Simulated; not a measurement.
Reactions of `[NH2][InH][Cl]`.

Program: an electronic-structure code. Geometries: PBE0-D4/def2-TZVP. ΔE: electronic, gas phase. CBS: MP2 limit from def2 TZ/QZ plus the TZ coupled-cluster correction, frozen cores. This one scheme is used for every species, atoms too. DFT in def2-TZVPP. Open shells (•) are unrestricted, without spin–orbit coupling. Spin–orbit coupling would lower the free atoms: a little for Cl, F. Elements past krypton have def2 core potentials. For In outer-core shells are correlated without core-valence functions, so the limit isn't a true one: a few kJ/mol of doubt a bond, and 10 to 20 or more in all where bonds break to atoms. Each species was taken in one conformer, which may not be the lowest.

```csv
reaction,B2PLYP (kcal/mol),ωB97M-V (kcal/mol),CCSD/CBS(def2) (kcal/mol),PBE0-D4 (kcal/mol),CCSD(T)/CBS(def2) (kcal/mol)
`[NH2][InH][Cl]` + `CCNC` → `CC[N](C)[InH][Cl]` + NH₃,1.2,1.1,-0.1,0.6,-1.2
`[NH2][InH][Cl]` → H• + `[NH2][In][Cl]`•,70.6,74.2,75.0,69.4,74.9
`[NH2][InH][Cl]` + `CC(C)N` → `CC(C)[NH][InH][Cl]` + NH₃,-0.1,-0.4,-1.2,-0.7,-2.0
`[NH2][InH][Cl]` + NH₃ → `[NH2][InH][NH2]` + HCl,28.9,29.1,28.4,29.7,27.9
`[NH2][InH][Cl]` → Cl• + `[NH2][InH]`•,95.6,100.1,99.2,97.9,101.3
`[NH2][InH][Cl]` + F• → `[NH2][In][Cl]`• + H–F,-67.7,-64.7,-65.6,-66.7,-67.5
`[NH2][InH][Cl]` + `[CH3]`• → `[NH2][In][Cl]`• + CH₄,-40.4,-38.6,-36.9,-40.2,-38.0
`[NH2][InH][Cl]` + `F[C](F)F`• → `[NH2][In][Cl]`• + `FC(F)F`,-40.2,-39.1,-39.1,-38.9,-39.6
`[NH2][InH][Cl]` + `[AlH3]` → `[AlH2][InH][Cl]` + NH₃,-9.4,-9.3,-9.5,-12.6,-9.2
`[NH2][InH][Cl]` + CH₃NH₂ → `N[CH2][InH][NH2]` + HCl,39.9,39.6,40.1,39.0,38.9
```

Largest T1 diagnostic: 0.019, for `[NH2][InH]`•.

Wall times of runs on species here (2 to 15 atoms): PBE0-D4/def2-TZVPP single point (19 runs), 0.15 to 12 s each on 2 to 4 threads, plus one NVIDIA H100 GPU for 2 of the runs; CCSD(T)/def2-TZVPP single point (19 runs), 0.25 s to 2.6 min each on 2 to 4 threads, plus one NVIDIA H100 GPU for 2 of the runs. They ran on various AMD EPYC, Arm Neoverse and Intel Xeon processors (where recorded). Some hosts and some GPUs were shared, and the program was a development build.
